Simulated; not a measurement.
C2H9FSi2 (`C[SiH2][SiH](C)F`). Total charge 0; spin multiplicity 1. The geometry is a stationary point of PBE0-D4/def2-TZVP. It is one conformer, not always the lowest.

```xyz
14

C    -1.343   -1.029   -1.363
Si    0.502   -0.848   -1.053
Si    0.917    1.017    0.310
C     0.102    0.870    1.978
F     2.506    1.172    0.530
H    -1.545   -1.892   -2.001
H    -1.744   -0.142   -1.859
H    -1.885   -1.168   -0.425
H     1.229   -0.700   -2.346
H     1.026   -2.071   -0.378
H     0.456    2.268   -0.359
H     0.433   -0.029    2.503
H    -0.985    0.815    1.861
H     0.331    1.738    2.601
```

(1) What is the dipole moment at r2SCAN/def2-TZVPP? (Estimate.)

(2) And with PBE, B3LYP, ωB97M-V? (Estimate.)

(3) Give the Mulliken charges with r2SCAN, ωB97M-V, B3LYP in def2-TZVPP. (Estimate.)

Answers

(1) Computed: 2.30 D, with components (-2.24, -0.41, 0.34) D in this frame, pointing from negative to positive charge.

(2) The calculation gave: PBE 2.27 D, B3LYP 2.28 D, ωB97M-V 2.26 D.

(3) The calculation gave: 
```
atom  r2SCAN  ωB97M-V  B3LYP
  C1   -0.31    -0.45  -0.39
 Si2    0.19     0.11   0.19
 Si3    0.55     0.50   0.56
  C4   -0.32    -0.46  -0.40
  F5   -0.34    -0.32  -0.34
  H6    0.08     0.13   0.11
  H7    0.08     0.13   0.11
  H8    0.08     0.12   0.11
  H9   -0.08    -0.03  -0.07
 H10   -0.08    -0.03  -0.07
 H11   -0.12    -0.07  -0.11
 H12    0.08     0.13   0.11
 H13    0.07     0.12   0.10
 H14    0.08     0.13   0.11
```

B3LYP here is the variant with VWN-RPA as its local correlation; programs differ in this.

Wall times of runs on this molecule (14 atoms): PBE0-D4/def2-TZVPP single point, 4.1 s; wB97M-V/def2-TZVPP single point, 15 s; PBE0-D4/def2-TZVP relaxation, 22 s. They ran on 4 threads of Arm Neoverse V2. The hosts were shared, and the program was a development build.
